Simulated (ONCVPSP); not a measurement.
**Before and after: ONCV potential for polonium (Po)**

ONCVPSP 4.0.1 input, shortened (lines: element, Z, core and valence counts, functional; n l f; lmax; l rc ep ncon nbas qcut; lloc lpopt rc5 dvloc0; l nproj debl; icmod fcfact rcfact), PBE, scalar-relativistic:

```
  Po 84.00   13    2        4      upf
    1    0    2.00
    2    0    2.00
    2    1    6.00
    3    0    2.00
    3    1    6.00
    3    2   10.00
    4    0    2.00
    4    1    6.00
    4    2   10.00
    4    3   14.00
    5    0    2.00
    5    1    6.00
    5    2   10.00
    6    0    2.00
    6    1    4.00
    1
    0    1.90    0.00    4    9    2.70
    1    2.00    0.00    4    8    4.00
    0    5    1.90    0.00
    0    0    2.30
    1    2    2.20
    0    0.00    0.00
```

Change: p: ncon 5, nbas 9.

Cutoffs: the cutoffs (Ha) at which the residual kinetic energy of the hardest occupied pseudo-wave falls to 1 and 0.1 mHa per electron; they do not see the model core or the augmentation charge, which bear on the density cutoff. Errors are all-electron minus pseudo energies relative to the spin-unpolarised reference configuration.

Task: What does the change do?

Result: The potential gets neither clearly harder nor softer (56 Ha and 67 Ha → 56 Ha and 67 Ha); the s channel sets the loose cutoff, while the largest relative change is in p, which becomes harder; of the 4 tests that both files solve, the error grows in 1 and shrinks in 0 by more than 15 % and 0.3 meV (median size 13.8 → 14.9 meV); neither file shows a bound ghost.

```tsv
quantity	base	changed
cutoff, loose	56 Ha	56 Ha
cutoff, tight	67 Ha	67 Ha
loose cutoff by channel	s 56 Ha, p 6.4 Ha	s 56 Ha, p 11 Ha
bound ghosts	none	none
GHOST(+) flags under 300 eV	none	none
error for 6s2 6p3, meV [ΔE 9.21 eV]	-6.2	-6.4
error for 6s2 6p2, meV [ΔE 26.21 eV]	-21	-23
error for 6s2 6p1, meV [ΔE 51.71 eV]	-26	-34
error for 6s2 6p3.5, meV [ΔE 3.69 eV]	-2.1	-2.1
s: phases at 1.93 bohr within 0.05 rad from the reference energy up to (Ha; the scan ends near 5)	1.0	1.0
p: phases at 2.03 bohr within 0.05 rad from the reference energy up to (Ha; the scan ends near 5)	4.1	4.0
```

The phases are scanned on a grid, which can step over a narrow ghost, so a range of agreement may be shorter than given.

Timing: of two timed runs behind this, the shorter needed 2.9 s of wall time and the longer 3 s, on one thread (processor not recorded).
